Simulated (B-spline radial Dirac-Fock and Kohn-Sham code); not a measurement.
## Binding energies of Th⁶⁺

System: thorium as Th⁶⁺ in the configuration [Xe] 4f14 5d10 6s2 6p4; nuclear rms radius 5.7848 fm (A = 232).

Calculated with a radial atomic solver, using multi-electron Dirac-Fock with separately optimised hole states, Breit and Lamb-shift corrections added in first order. Correlation energy is missing from these numbers. Energies are counted from the vacuum level. Subshells whose hole state is unreliable or did not converge are left out.

All terms are in eV, carry their sign (relaxation lowers the binding energy) and add up to the binding energy; ⟨r⟩ is the mean radius of the orbital in the initial state.

```tsv
subshell	−ε (Koopmans)	relaxation	Breit	QED	binding energy	⟨r⟩ (bohr)
K	110498.9	-99.59	-444.44	-236.80	109718.0	0.014
L1	20704.4	-58.40	-54.41	-38.59	20553.0	0.058
L2	19924.7	-64.08	-90.05	-2.59	19768.0	0.048
L3	16487.6	-58.41	-48.93	-4.88	16375.3	0.057
M1	5317.6	-31.59	-10.58	-9.07	5266.4	0.152
M2	4964.6	-33.12	-17.96	-0.86	4912.7	0.143
M3	4168.9	-30.02	-9.04	-1.28	4128.5	0.161
M4	3608.8	-33.64	-7.83	0.66	3568.0	0.139
M5	3446.8	-32.60	-5.11	0.25	3409.3	0.144
N1	1428.4	-12.91	-2.33	-2.37	1410.8	0.331
N2	1269.3	-13.03	-4.09	-0.16	1252.0	0.330
N3	1061.6	-11.44	-1.73	-0.27	1048.1	0.365
N4	806.0	-11.64	-1.21	0.21	793.4	0.363
N5	767.3	-11.15	-0.57	0.11	755.7	0.374
N6	430.8	-11.83	0.10	0.18	419.3	0.367
N7	421.1	-11.57	0.38	0.15	410.0	0.372
O1	376.5	-3.72	-0.45	-0.55	371.8	0.702
O2	313.3	-3.49	-0.80	-0.01	309.0	0.733
O4	169.5	-2.46	-0.10	0.06	167.0	0.907
O5	162.3	-2.30	0.01	0.04	160.1	0.934
P1	112.4	-0.52	-0.09	-0.12	111.7	1.499
P2,3	85.87	-0.38	-0.08	0.00	85.41	1.781
```

For the deepest level, K (1s), the Breit terms make up -0.405 % of the binding energy, QED -0.216 % and orbital relaxation -0.091 %.

Spin-orbit splittings: 2p 3392.6 eV, 3p 784.1 eV, 3d 158.6 eV, 4p 203.9 eV, 4d 37.69 eV, 4f 9.25 eV, 5d 6.93 eV.

Going to the tabulated ground configuration of the next ion removes an electron from P2,3 (6p), computed at 85.41 eV. NIST lists 82 ± 2 eV as the ionisation energy of this species (theoretical), -3.41 eV from the computed value. Where a p, d or f shell is open in either ion the computed value averages over both j values and all terms, while the table refers to the lowest levels; that difference holds spin-orbit splitting (largest in heavy or highly charged ions), term energies where several electrons share open shells, and correlation, and it can reach 10 % or more.
